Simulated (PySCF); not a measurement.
# How the electrostatic solvation energy scales with the dielectric constant

System: H₃InO (SMILES [OH][InH2]), singlet, geometry from GFN2-xTB (such geometries of metal compounds can be far from the true shape) (core potentials on In). Level: PBE0/def2-SVP run with PySCF. Sums are taken with unrounded values, so a last digit can differ.

IEF-PCM at a fixed geometry gives E(solvent) - E(gas) = -6.14 kcal/mol in water (ε = 78.3553). Other solvents: acetonitrile (ε = 35.688), toluene (ε = 2.3741), n-hexane (ε = 1.8819).

Q: Estimate the other solvents by scaling with f(ε) = (ε - 1)/(2ε + 1) (Onsager, for a dipole).

A: f = 0.4905 for water; each estimate is -6.14 × f(ε)/0.4905.
| solvent | f(ε) | estimate (kcal/mol) | IEF-PCM run (kcal/mol) |
|---|---|---|---|
| acetonitrile | 0.4793 | -6.00 | -5.98 |
| toluene | 0.2390 | -2.99 | -2.83 |
| n-hexane | 0.1851 | -2.32 | -2.17 |
The scaling leaves out higher multipoles, the cavity's shape and the solute's polarisation. Cavity and dispersion terms are in neither column.
